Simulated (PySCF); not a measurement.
Here is a job for PySCF.
```python
from pyscf import gto, scf, dft

mol = gto.Mole()
mol.atom = '''
    C    -2.115472   -0.418797    0.074881
    Se   -0.554195    0.772414   -0.092372
    Se    1.138492   -0.643262    0.069978
    H    -2.072655   -0.923079    1.036731
    H    -3.009808    0.192204    0.006492
    H    -2.090800   -1.147513   -0.731129
'''
mol.basis = 'sto-3g'
mol.charge = 0
mol.spin = 1
mol.verbose = 4
mol.build()

mf = dft.UKS(mol)
mf.xc = 'r2scan'
mf.kernel()
```

What does this run give for the Mulliken (on the basis functions themselves) charges in atom order, <S^2>, nuclear repulsion energy, HOMO energy?


```yaml
Mulliken (on the basis functions themselves) charges in atom order: C1 -0.31, Se2 0.11, Se3 -0.11, H4 0.10, H5 0.10, H6 0.10
"<S^2>": 0.751
nuclear_repulsion_energy: 410.2326 Eh
HOMO energy: -2.68 eV
```

These values belong to the state on which the SCF converged, which isn't shown to be the lowest.

Roughly what does it cost on one core?

around 11 core-seconds (rough).
